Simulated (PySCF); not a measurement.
Isomers of C5H5F3. Computed with PySCF, TDDFT CAM-B3LYP/def2-SVPD, vertical, gas phase, core orbitals frozen in the response. Geometries: PBE0-D3(BJ)/def2-SVP; one conformer of each isolated species. Triplets are in the Tamm–Dancoff approximation.

A. `CC#CCC(F)(F)F`
B. `FC(C1CC1)=C(F)F`
C. `FC(F)(F)[C@]12C[C@H]1C2`

Lowest singlet levels (six at most, fewer where fewer were computed) with oscillator strengths:

1. 161 nm (f 0.015); 154 nm (f 0.069); 150 nm (f 0.002); 148 nm (f 0.121); 143 nm (f 0.020); 133 nm (f 0.000)
2. 197 nm (f 0.010); 180 nm (f 0.000); 169 nm (f 0.430); 168 nm (f 0.168); 160 nm (f 0.061); 159 nm (f 0.013); T1 4.33 eV
3. 193 nm (f 0.000); 184 nm (f 0.002); 181 nm (f 0.000); 173 nm (f 0.006); 171 nm (f 0.013); 153 nm (f 0.001); T1 5.35 eV

Question: Match each spectrum to its molecule.

Answer: 1 = C, 2 = B, 3 = A.
- A: S1 at 6.42 eV, HOMO→LUMO+2 (54%), HOMO→LUMO+1 (17%), HOMO→LUMO (9%); Löwdin shares by element: HOMO carbon 90% or more; LUMO carbon 59% or more (atoms not listed hold the other 41%); HOMO -9.08 and LUMO 1.11 eV.
- B: S1 at 6.28 eV, HOMO→LUMO (84%); Löwdin shares by element: HOMO carbon 50% or more, fluorine 18% or more (atoms not listed hold the other 32%); LUMO carbon 51% or more (atoms not listed hold the other 49%); HOMO -8.25 and LUMO 1.15 eV.
- C: S1 at 7.71 eV, HOMO→LUMO (92%); Löwdin shares by element: HOMO carbon 78% or more (atoms not listed hold the other 22%); LUMO carbon 40% or more, hydrogen 8% or more (atoms not listed hold the other 52%); HOMO -9.27 and LUMO 1.37 eV; point group Cs, 1 of its 6 listed states under f = 0.0005.
A and B have S1 within 0.15 eV of each other; their strongest listed levels stand at 7.27 eV (f 0.013) and 7.34 eV (f 0.430).

Time and hardware: 3 timed runs behind this (TDDFT CAM-B3LYP/def2-SVPD; inputs of 13 atoms) took 85 to 95 s of wall time each, on one thread (processor not recorded).
